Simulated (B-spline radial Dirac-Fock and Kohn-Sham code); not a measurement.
Magnetic form factor of the 6d shell of Mt⁷⁺

System: the Mt⁷⁺ ion, configuration [Rn] 5f14 6d2 (predicted ground configuration).

The computed values come from a B-spline atomic structure program: configuration-average Dirac-Fock orbitals. ⟨j_K⟩ is the integral of the 6d radial density with the spherical Bessel function j_K(4πsr), s = sin θ/λ.

| s (Å⁻¹) | ⟨j0⟩ | ⟨j2⟩ | ⟨j4⟩ |
| --- | --- | --- | --- |
| 0 | 1.0000 | 0.0000 | 0.0000 |
| 0.09 | 0.8481 | 0.0589 | 0.0013 |
| 0.11 | 0.7807 | 0.0838 | 0.0029 |
| 0.13 | 0.7058 | 0.1103 | 0.0053 |
| 0.15 | 0.6260 | 0.1371 | 0.0089 |
| 0.18 | 0.5029 | 0.1749 | 0.0166 |
| 0.22 | 0.3449 | 0.2152 | 0.0314 |
| 0.26 | 0.2073 | 0.2385 | 0.0505 |
| 0.31 | 0.0768 | 0.2412 | 0.0773 |
| 0.37 | -0.0149 | 0.2112 | 0.1068 |
| 0.45 | -0.0497 | 0.1411 | 0.1296 |
| 0.54 | -0.0270 | 0.0628 | 0.1261 |
| 0.64 | 0.0111 | 0.0080 | 0.0961 |
| 0.77 | 0.0341 | -0.0120 | 0.0474 |
| 0.92 | 0.0270 | -0.0007 | 0.0095 |
| 1.1 | 0.0072 | 0.0149 | -0.0039 |
| 1.32 | -0.0038 | 0.0166 | 0.0023 |
| 1.58 | -0.0009 | 0.0070 | 0.0102 |

Radial moments of the shell: ⟨r²⟩ = 2.728, ⟨r⁴⟩ = 10.74, ⟨r⁶⟩ = 57.61 in powers of bohr.
